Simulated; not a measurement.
CH4AlNSn, SMILES `[AlH2][C]1=[N][SnH2]1`. The species carries charge 0 and has multiplicity 1. Sn: def2 effective core potential.

```
atom   x (Å)   y (Å)   z (Å)
 Al1   0.660   0.702   0.842
  C2  -1.184  -0.112   0.664
  N3  -1.938  -0.866   0.193
 Sn4  -0.231  -1.523  -1.397
  H5   0.749   2.146   0.213
  H6   1.376   0.207   2.162
  H7   1.079  -0.524  -0.373
  H8  -0.511  -0.031  -2.305
```

Question: List the harmonic frequencies (cm⁻¹, unscaled) at PBE0-D4/def2-TZVP. (An estimate is asked.)

Answer: Computed: 144, 214, 218, 250, 339, 461, 475, 504, 541, 586, 729, 745, 1074, 1438, 1748, 1942, 1958, 2201.

Question: Is this a minimum?

Answer: Yes, all 18 modes are real.

Question: Give the ideal-gas thermochemistry at 298.15 K and 1 bar (rigid rotor, harmonic oscillator; point group C1, symmetry number 1).

Answer: Zero-point energy 93.1 kJ/mol; H(298) − E = 113.3 kJ/mol; entropy 345.1 J/(mol·K), of which translation 173.3, rotation 115.4, vibration 56.4; G(298) − E = 10.4 kJ/mol.

Question: And at 400, 500, 600, 800 and 1000 K?

Answer: 
```tsv
T (K)	H − E (kJ/mol)	S (J/mol/K)	G − E (kJ/mol)
400	124.7	378.0	-26.5
500	137.1	405.7	-65.7
600	150.6	430.2	-107.5
800	179.6	471.9	-197.9
1000	210.8	506.6	-295.8
```

Wall times of runs on this molecule (8 atoms): PBE0-D4/def2-TZVP relaxation, 41 s; PBE0-D4/def2-TZVP vibrational analysis, 2.8 min. They ran on 2 threads of Arm Neoverse V1. The hosts were shared, so the times are rough. The program was a development build.
